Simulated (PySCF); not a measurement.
**Telling isomers of C$_{6}$H$_{11}$ClOSi apart by NMR**

PySCF calculation with GFN2-xTB geometry and shielding tensors at PBE0/pcSseg-1 (GIAO); a single conformation, no relativistic terms, no solvent model, equivalent nuclei averaged.

References, each an isolated molecule treated in the same way: 1H (31.72 ppm) and 13C (186.93 ppm) vs TMS. Where no couplings were computed, multiplicities follow the n + 1 count of equivalent neighbours, and m marks all less simple cases (inequivalent or close neighbours, rings, F or P nearby). Shifts are as computed. Against solution values, carbons near 30 ppm lie about +3 ppm off and those near 130 ppm about +5 ppm; carbons on Cl a further +6 ppm. Of 1211 compounds with measured shifts, 218 miss one by over three times the rms of a fit or turn the order of signals round; such compounds aren't used in these exercises. Carbons bonded to Cl come out too deshielded.

(1) Tabulate the signals of `CC#C[Si@@H](Cl)[C@H](C)OC`, `CC(C)/C([SiH3])=C/C(=O)Cl`, `CCC(=O)/C(Cl)=C/[SiH2]C`, `CCCOC1=C([SiH2]Cl)C1` and their relative energies.

(2) What is the quickest way to tell CC#C[Si@@H](Cl)[C@H](C)OC from CCCOC1=C([SiH2]Cl)C1?

(3) What is the quickest way to tell CC(C)/C([SiH3])=C/C(=O)Cl from CCC(=O)/C(Cl)=C/[SiH2]C?

(4) What is the quickest way to tell CC#C[Si@@H](Cl)[C@H](C)OC from CCC(=O)/C(Cl)=C/[SiH2]C?

Results:

(1) 
```json
{"SMILES": "CC#C[Si@@H](Cl)[C@H](C)OC", "carbon types": "2×C 1×CH 3×CH3", "δC": "114.5, 85.0, 76.9, 59.4, 12.8, 5.8", "δH": "5.14 (d, 1H), 3.49 (s, 3H), 3.15 (m, 1H), 2.08 (s, 3H), 1.42 (d, 3H)", "E rel. (kcal/mol)": "3.4"}
{"SMILES": "CC(C)/C([SiH3])=C/C(=O)Cl", "carbon types": "2×C 2×CH 2×CH3", "δC": "201.3, 181.1, 136.6, 41.8, 23.5", "δH": "6.65 (s, 1H), 4.30 (s, 3H), 2.87 (sept, 1H), 1.20 (d, 6H)", "E rel. (kcal/mol)": "3.4"}
{"SMILES": "CCC(=O)/C(Cl)=C/[SiH2]C", "carbon types": "2×C 1×CH 1×CH2 2×CH3", "δC": "199.4, 156.4, 145.1, 37.8, 9.9, -7.5", "δH": "7.65 (t, 1H), 4.57 (m, 2H), 2.84 (q, 2H), 1.16 (t, 3H), 0.33 (t, 3H)", "E rel. (kcal/mol)": "0.0"}
{"SMILES": "CCCOC1=C([SiH2]Cl)C1", "carbon types": "2×C 3×CH2 1×CH3", "δC": "167.6, 78.0, 70.9, 23.9, 17.5, 11.0", "δH": "5.44 (s, 2H), 4.21 (t, 2H), 1.81 (m, 2H), 1.72 (s, 2H), 0.93 (t, 3H)", "E rel. (kcal/mol)": "18.2"}
```

Energies are electronic energies at PBE0/pcSseg-1 on these geometries, without zero-point or thermal terms, each for the one conformer computed, which needn't be the lowest.

(2) Both give the same number of carbon signals, but DEPT or the intensities differ. The first has an sp3 CH bonded to O and Si at 76.9 ppm, the second an sp3 CH2 bonded to O at 78.0 ppm. Their most deshielded carbons lie at 114.5 and 167.6 ppm.

(3) Count the carbon signals: 5 against 6. The first has an allylic sp3 CH at 41.8 ppm, the second an sp3 CH2 α to a carbonyl at 37.8 ppm. Their most deshielded carbons lie at 201.3 and 199.4 ppm. In the proton spectra the most deshielded non-exchanging signals are 6.65 (s, 1H) and 7.65 (t, 1H).

(4) Both give the same number of carbon signals, but DEPT or the intensities differ. The first has an alkyne carbon (C) at 85.0 ppm, the second a ketone carbonyl carbon (C) at 199.4 ppm. Their most deshielded carbons lie at 114.5 and 199.4 ppm. In the proton spectra the most deshielded non-exchanging signals are 5.14 (d, 1H) and 7.65 (t, 1H).

Time and hardware: 4 timed runs behind this (PBE0/pcSseg-1 NMR shielding; inputs of 20 atoms) needed 46 to 87 s of wall time each, on one thread of various Arm Neoverse processors. The hosts were shared, so the times are rough.
